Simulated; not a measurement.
Reactions of `OC[O][SnH3]`.

Gas-phase electronic energies from the program, PBE0-D4/def2-TZVP geometries. CCSD(T)/CBS is the MP2 limit (def2-TZVPP, def2-QZVPP) plus CCSD(T) − MP2 in def2-TZVPP, frozen cores. This one scheme is used for every species. def2 core potentials past Kr. For Ga, I, Se, Sn outer-core shells are correlated without core-valence functions, which leaves a few kJ/mol of doubt a bond. Scalar relativity is left out up to krypton. One conformer a species, not always the lowest. Close contacts that the SMILES don't draw, and that count in the energies: O···Ga 2.20 Å in `[CH3][GaH][O]CO`.

| reaction | HF/CBS(def2) (kJ/mol) | CCSD(T)/CBS(def2) (kJ/mol) |
| --- | --- | --- |
| `OC[O][SnH3]` + `CCN` → `CC[NH][SnH3]` + `OCO` | 25 | 16 |
| `OC[O][SnH3]` + `CC(C)Cl` → `C[CH](Cl)[SnH3]` + `COCO` | 100 | 92 |
| `OC[O][SnH3]` + `[CH3][GaH][Se]C` → `C[Se][SnH3]` + `[CH3][GaH][O]CO` | -27 | -32 |
| `OC[O][SnH3]` + `FCS` → `FC[S][SnH3]` + `OCO` | -45 | -51 |
| `OC[O][SnH3]` + `C=[CH][AlH2]` → `[AlH2]/[CH]=[CH]/[SnH3]` + `OCO` | 41 | 28 |
| `OC[O][SnH3]` + HI → `[SnH3][I]` + `OCO` | -117 | -108 |

Largest T1 diagnostic: 0.013, for `OC[O][SnH3]`.

Wall-clock times of runs on species here (2 to 13 atoms): PBE0-D4/def2-TZVPP single point (16 runs), 0.35 to 4.3 s each; PBE0-D4/def2-TZVP vibrational analysis (10 runs), 3.6 s to 3.6 min each. They ran on 2 to 4 threads of various AMD EPYC, Arm Neoverse and Intel Xeon processors (where recorded). Some hosts were shared with other jobs. The program was a development build.
